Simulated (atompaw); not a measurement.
## gallium (Ga): PAW (atompaw) pseudisation with PBE, scalar-relativistic reference atom.

- Element: gallium (Ga)
- Generator: atompaw 4.2.0.5
- Type: PAW
- Functional: PBE
- Relativity: scalar-relativistic
- Frozen core: [Ar]
- Valence charge: 13
- Reference configuration: 3d10 4s2 4p0 (charge +1)
- Partial waves: 4s (bound): rc 1.45 bohr; 4s channel at -0.25 Ry: rc 1.45 bohr; 4p (bound, empty): rc 1.95 bohr; 4p channel at 0.05 Ry: rc 1.95 bohr; 3d (bound): rc 0.75 bohr; 3d channel at -1.7 Ry: rc 0.75 bohr
- Local potential: bessel scheme, radius 1.85 bohr
- Core correction: smooth core density matched at 1.90 bohr
- Augmentation charge: besselshape compensation charge, radius 1.75 bohr; PAW radius 1.95 bohr; waves and projectors: custom rrkj vanderbiltortho

Q: Does this generation succeed?

A: No. atompaw 4.2.0.5 stopped with "atompaw: The overlap operator has at least one negative eigenvalue!": the overlap operator built from these waves and projectors is not positive definite.

Cost: the atompaw run behind this lasted 3.4 s of wall time on one thread (processor not recorded).
